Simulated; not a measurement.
Md7+, 94 electrons, occupied as [Hg] 5f(5/2: 6, 7/2: 3) 6p(1/2: 1, 3/2: 4) (not the ground configuration).

All-electron calculation, Dirac Kohn-Sham, PBE, spin-unpolarised, spherical densities, finite nucleus; Fermi nuclear charge, rms radius 5.89 fm (estimated from 0.836 A^(1/3) + 0.57 fm). Program: a radial shooting solver on a logarithmic mesh with Libxc functionals.

Energy parts (hartree):
| part | energy |
|---|---|
| total | -35798.2490 |
| kinetic | 46411.1700 |
| electron-nucleus | -94442.1786 |
| Hartree | 12800.4535 |
| exchange-correlation | -567.6940 |

Orbitals (lengths in bohr, moments of r in powers of bohr; r(90%) holds 90 % of the orbital's charge):
orbital	occ.	eigenvalue (hartree)	r(90%)
1s1/2	2	-5360.741	0.0221
2s1/2	2	-1041.836	0.0777
2p1/2	2	-1009.743	0.0666
2p3/2	4	-783.4380	0.0819
3s1/2	2	-273.5052	0.189
3p1/2	2	-258.4263	0.181
3p3/2	4	-205.0246	0.209
3d3/2	4	-181.2919	0.186
3d5/2	6	-171.1132	0.194
4s1/2	2	-76.18799	0.393
4p1/2	2	-69.11554	0.393
4p3/2	4	-54.54842	0.448
4d3/2	4	-43.39154	0.449
4d5/2	6	-40.81992	0.464
4f5/2	6	-26.12280	0.456
4f7/2	8	-25.40378	0.463
5s1/2	2	-20.59949	0.783
5p1/2	2	-17.64610	0.811
5p3/2	4	-13.81612	0.924
5d3/2	4	-9.47181	1.02
5d5/2	6	-8.89747	1.06
5f5/2	6	-4.00799	1.41
5f7/2	3	-3.90895	1.44
6s1/2	2	-5.85077	1.63
6p1/2	1	-4.87101	1.77
6p3/2	4	-4.09180	2.02

The highest occupied level is 5f7/2 at -106.37 eV. The electron density at the nucleus is 1.328e+07 e/bohr^3. The density falls to 0.001 e/bohr^3 at r = 2.84 bohr. Summed over all electrons, <r^2> = 35.86 bohr^2, which gives a Langevin (diamagnetic) susceptibility term of -28.4 x 10^-6 cm^3/mol.

The run behind this took 0.24 s of wall time on one thread (processor not recorded).
